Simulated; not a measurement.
**A geometry optimisation of C3H2AlMg− with B3LYP-D3(BJ)/def2-SVPD**

The starting geometry of this gas-phase singlet was optimised with GFN2-xTB.

| atom | x (Å) | y (Å) | z (Å) |
| --- | --- | --- | --- |
| C | -1.5088 | 0.7162 | -0.0857 |
| C | -0.5679 | 0.6749 | 0.7656 |
| C | 0.5763 | 0.1925 | 1.2887 |
| Al | 1.9280 | 0.0787 | -0.1434 |
| Mg | -0.3047 | -1.1215 | -1.0079 |
| H | -2.0994 | 1.5933 | -0.3778 |
| H | 0.5744 | -0.0596 | 2.3734 |

Question: Predict what becomes of its bonds when it is optimised with B3LYP-D3(BJ)/def2-SVPD.

Answer: A bond breaks, giving a structure given below by its coordinates. Contacts that open: Al4–Mg5 (2.68 → 3.72 Å).

The energy falls by 0.39 eV over 17 steps:

| step | E − E(last) (eV) |
| --- | --- |
| 1 | 0.387 |
| 3 | 0.080 |
| 5 | 0.034 |
| 6 | 0.018 |
| 8 | 0.008 |
| 10 | 0.003 |
| 12 | 0.001 |
| 13 | 0.000 |
| 15 | 0.000 |
| 17 | 0.000 |

Final geometry (Å):

```xyz
7

C    -1.3841    0.6518   -0.1492
C    -0.4660    0.5939    0.7632
C     0.6713    0.2887    1.4205
Al    2.0653    0.4065    0.0412
Mg   -0.9499   -1.3205   -1.2896
H    -1.9810    1.5205   -0.4314
H     0.6422   -0.0663    2.4581
```

Frequencies at the end are all real (lowest 13 cm⁻¹). Run with an electronic-structure code, 29 s on 2 threads of Arm Neoverse V2 (shared host).
